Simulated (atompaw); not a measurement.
## Scattering properties, PAW (atompaw) potential for S

```
Element                 : sulfur
Generator               : atompaw 4.2.0.5
Type                    : PAW
Functional              : PBE
Relativity              : non-relativistic
Frozen core             : [Ne]
Valence charge          : 6
Reference configuration : 3s2 3p2 (charge +2)
Partial waves           : 3s (bound): rc 1.55 bohr; 3s channel at -1.05 Ry: rc 1.55 bohr; 3p (bound): rc 1.55 bohr; 3p channel at -0.3 Ry: rc 1.55 bohr
Local potential         : troulliermartins scheme with l = 2 at 1 Ry, radius 1.45 bohr
Core correction         : smooth core density matched at 1.40 bohr
Augmentation charge     : besselshape compensation charge, radius 1.20 bohr; PAW radius 1.55 bohr; waves and projectors: custom rrkj gramschmidtortho
```

The phase is arctan(r·u′/u) with u = r·R(r), unwrapped; energies in Ry, scanned from -5 to 5 Ry. A pole is an energy at which the radial function vanishes at the test radius. The pseudo phase is shifted by a multiple of π to meet the all-electron one at the reference energy, and phase errors are pseudo minus all-electron; the curves can meet again beyond the range given. Levels narrower than the energy grid can be missing from the lists of poles.

**Question.** For each channel, where are the poles, and over which energies does the pseudopotential scatter like the atom?

**Answer.**

| channel | radius (bohr) | reference energy (Ry) | poles, all-electron | poles, pseudo | unbroken range about the reference energy with phases within 0.05 rad | phase error 1 Ry above the reference energy (rad) |
| --- | --- | --- | --- | --- | --- | --- |
| s | 1.55 | -2.89 | 1.95 | 1.93 | below 4.8 | -0.000 |
| p | 1.55 | -2.06 | 3.02 | 3.00 | the whole range | -0.000 |

Phases in the p channel:

| E (Ry) | all-electron | pseudo |
| --- | --- | --- |
| -5.00 | 1.095 | 1.095 |
| -4.52 | 1.034 | 1.034 |
| -4.04 | 0.949 | 0.949 |
| -3.56 | 0.827 | 0.826 |
| -3.08 | 0.639 | 0.639 |
| -2.60 | 0.346 | 0.346 |
| -2.12 | -0.073 | -0.073 |
| -1.64 | -0.521 | -0.521 |
| -1.16 | -0.860 | -0.860 |
| -0.68 | -1.080 | -1.080 |
| -0.20 | -1.223 | -1.223 |
| 0.28 | -1.320 | -1.320 |
| 0.76 | -1.391 | -1.391 |
| 1.24 | -1.444 | -1.444 |
| 1.72 | -1.487 | -1.487 |
| 2.20 | -1.522 | -1.522 |
| 2.68 | -1.552 | -1.553 |
| 3.16 | -1.578 | -1.579 |
| 3.64 | -1.602 | -1.604 |
| 4.12 | -1.625 | -1.627 |
| 4.60 | -1.646 | -1.650 |

The atompaw run behind this took 0.24 s of wall time on one thread (processor not recorded).
